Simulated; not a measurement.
Task: The plutonium ion Pu25+, 69 electrons, occupied as [Xe] 4f14 5d1. Method: scalar-relativistic Kohn-Sham, LDA (Slater exchange, VWN5 correlation), spin-polarised, spherical densities, finite nucleus; open shells are filled with parallel spins first (spin-orbit coupling, left out, can overturn this in heavy ions); Fermi nuclear charge, rms radius 5.8948 fm; computed with a radial shooting solver on a logarithmic mesh with Libxc functionals. Some entries of the table are withheld. Estimate them.

orbital,occ.,eigenvalue (eV),<r^2> (bohr^2)
1s up,1,-122725.7,0.0002467
1s down,1,-122725.7,0.0002467
2s up,1,-23658.39,0.003673
2s down,1,-23658.09,0.003673
2p up,3,-19640.99,0.003317
2p down,3,-19640.72,0.003317
3s up,1,-6479.437,0.02349
3s down,1,-6479.268,0.02349
3p up,3,-5368.959,0.02536
3p down,3,-5368.782,0.02536
3d up,5,-4434.282,0.02113
3d down,5,-4434.039,0.02113
4s up,1,-2119.441,0.1071
4s down,1,-2119.141,0.1071
4p up,3,-1754.449,0.1251
4p down,3,-1754.140,0.1251
4d up,5,-1398.031,0.1349
4d down,5,-1397.670,0.1348
4f up,7,(1),(2)
4f down,7,(3),(4)
5s up,1,-908.6973,0.4126
5s down,1,-907.2531,0.4121
5p up,3,-782.2771,0.4951
5p down,3,-780.6484,0.4947
5d up,1,(5),0.5912
5d down,0,(6),0.5910

Result: 
(1) 4f up eigenvalue (eV): -1025.479
(2) 4f up <r^2> (bohr^2): 0.1291
(3) 4f down eigenvalue (eV): -1025.102
(4) 4f down <r^2> (bohr^2): 0.1289
(5) 5d up eigenvalue (eV): -648.3355
(6) 5d down eigenvalue (eV): -646.6223

Timing: the run behind this took 0.27 s of wall time on one thread (processor not recorded).
